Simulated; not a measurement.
Species: Pa LXIX. Configuration: [Ar] 3d5 (the NIST ground configuration).

All-electron calculation, non-relativistic Kohn-Sham, exchange-only LDA, spin-polarised, spherical densities, point nucleus; open shells are filled with parallel spins first (spin-orbit coupling, left out, can overturn this in heavy ions); relativity is left out, which matters for an element this heavy. Program: a radial shooting solver on a logarithmic mesh with Libxc functionals.

Energy parts (hartree):
| part | energy |
|---|---|
| total | -20196.1195 |
| kinetic | 20196.1195 |
| electron-nucleus | -42621.9396 |
| Hartree | 2456.5400 |
| exchange | -226.8394 |

Orbitals (lengths in bohr, moments of r in powers of bohr; r(max) is where P^2 peaks; r(90%) holds 90 % of the orbital's charge):
| orbital | occ. | eigenvalue (hartree) | r(max) | r(90%) | <r^2> | <r^4> |
|---|---|---|---|---|---|---|
| 1s up | 1 | -3789.166 | 0.01104 | 0.0295 | 0.0003691 | 3.429e-07 |
| 1s down | 1 | -3789.114 | 0.01104 | 0.0295 | 0.0003691 | 3.428e-07 |
| 2s up | 1 | -802.1317 | 0.05959 | 0.106 | 0.005604 | 0.00005216 |
| 2s down | 1 | -800.7316 | 0.05955 | 0.106 | 0.005596 | 0.00005203 |
| 2p up | 3 | -783.0710 | 0.04610 | 0.0939 | 0.004111 | 0.00003225 |
| 2p down | 3 | -782.0198 | 0.04607 | 0.0938 | 0.004103 | 0.00003212 |
| 3s up | 1 | -315.6054 | 0.1570 | 0.239 | 0.03104 | 0.001397 |
| 3s down | 1 | -314.4378 | 0.1571 | 0.240 | 0.03115 | 0.001407 |
| 3p up | 3 | -307.4536 | 0.1466 | 0.230 | 0.02800 | 0.001181 |
| 3p down | 3 | -306.1786 | 0.1467 | 0.231 | 0.02811 | 0.001191 |
| 3d up | 5 | -293.5674 | 0.1132 | 0.204 | 0.02070 | 0.0007083 |
| 3d down | 0 | -291.9055 | 0.1133 | 0.205 | 0.02081 | 0.0007168 |

The highest occupied level is 3d up at -7988.4 eV. The electron density at the nucleus is 5.41e+05 e/bohr^3. Spin moment in Bohr magnetons: 5. Virial ratio -V/T = 2.00000.

Cost: the run behind this needed 0.17 s of wall time on one thread (processor not recorded).
